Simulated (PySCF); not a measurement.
Several molecules and their computed UV-vis stick spectra, shuffled. The calculation used TDDFT PBE0/def2-SVPD, vertical, gas phase, core orbitals frozen in the response (PySCF). Geometries: PBE0-D3(BJ)/def2-SVP; one conformer of each isolated species. Triplets are in the Tamm–Dancoff approximation. Relativistic effects are left out although some hold elements past zinc.

A. `CC[O](CC)->[Ga]([CH2]C)([CH2]C)[CH2]C`
B. `[C@H]1(C=CC(=C1)C(F)F)C`
C. `[BH3-][P+](F)(F)F`
D. `S=CC1CC1`
E. `C#CC[C@@H](C)CC`

Lowest singlet levels (six at most, fewer where fewer were computed) with oscillator strengths:

1. 7.99 eV (f 0.000); 8.15 eV (f 0.006 summed over 2 states); 8.78 eV (f 0.030); 8.79 eV (f 0.026); 8.82 eV (f 0.191 summed over 2 states); 8.91 eV (f 0.058); T1 7.25 eV
2. 5.58 eV (f 0.012); 5.67 eV (f 0.010); 6.00 eV (f 0.002); 6.11 eV (f 0.004); 6.16 eV (f 0.009); 6.23 eV (f 0.004); T1 5.47 eV
3. 6.53 eV (f 0.000); 6.79 eV (f 0.004); 6.83 eV (f 0.001); 7.34 eV (f 0.015); 7.37 eV (f 0.025); 7.97 eV (f 0.067); T1 5.27 eV
4. 4.99 eV (f 0.053); 6.37 eV (f 0.006); 6.54 eV (f 0.019); 7.05 eV (f 0.089); 7.07 eV (f 0.005); 7.20 eV (f 0.026)
5. 2.57 eV (f 0.000); 5.38 eV (f 0.383); 5.96 eV (f 0.000); 6.10 eV (f 0.076); 6.38 eV (f 0.026); 6.58 eV (f 0.092); T1 2.07 eV

Question: Match each spectrum to its molecule.

Answer: 1 = C, 2 = A, 3 = E, 4 = B, 5 = D.
- A: S1 at 5.58 eV, HOMO→LUMO (90%); Löwdin shares by element: HOMO carbon 55% or more, gallium 17% (atoms not listed hold the other 27%); LUMO gallium 23%, carbon 11% or more (atoms not listed hold the other 66%); HOMO -6.23 and LUMO 0.26 eV.
- B: S1 at 4.99 eV, HOMO→LUMO (98%); Löwdin shares by element: HOMO carbon 84% or more (atoms not listed hold the other 16%); LUMO carbon 68% or more (atoms not listed hold the other 32%); HOMO -6.75 and LUMO -1.03 eV.
- C: S1 at 7.99 eV, HOMO→LUMO/LUMO+1 (52%), HOMO-1→LUMO/LUMO+1 (47%); Löwdin shares by element: HOMO (one of a set within 0.03 eV) boron 43%, hydrogen 39% or more, phosphorus 8%; LUMO (one of a set within 0.03 eV) phosphorus 40%, fluorine 23% or more, boron 14% (atoms not listed hold the other 23%); HOMO -9.87 and LUMO -0.26 eV; point group C3v, 1 of its 8 listed states under f = 0.0005.
- D: S1 at 2.57 eV, HOMO→LUMO (100%); S1 has the pattern of n→π* at C=S; HOMO -6.38 and LUMO -2.04 eV; point group Cs, 2 of its 6 listed states under f = 0.0005.
- E: S1 at 6.53 eV, HOMO→LUMO (33%), HOMO→LUMO+1 (17%), HOMO→LUMO+2 (14%); Löwdin shares by element: HOMO (one of a set within 0.03 eV) carbon 87% or more; LUMO carbon 29% or more, hydrogen 9% or more (atoms not listed hold the other 62%); HOMO -7.64 and LUMO 0.60 eV.

A slash joins orbitals within 0.01 eV of each other, whose weights are summed (≥ marks a lower bound).

Run times: 5 timed runs behind this (TDDFT PBE0/def2-SVPD; inputs of 8 to 37 atoms) took 38 s to 4 min of wall time each (median 57 s), on 1 to 2 threads of Arm Neoverse V1 or Intel Xeon Platinum 8375C (where recorded). Some hosts were shared, so the times are rough.
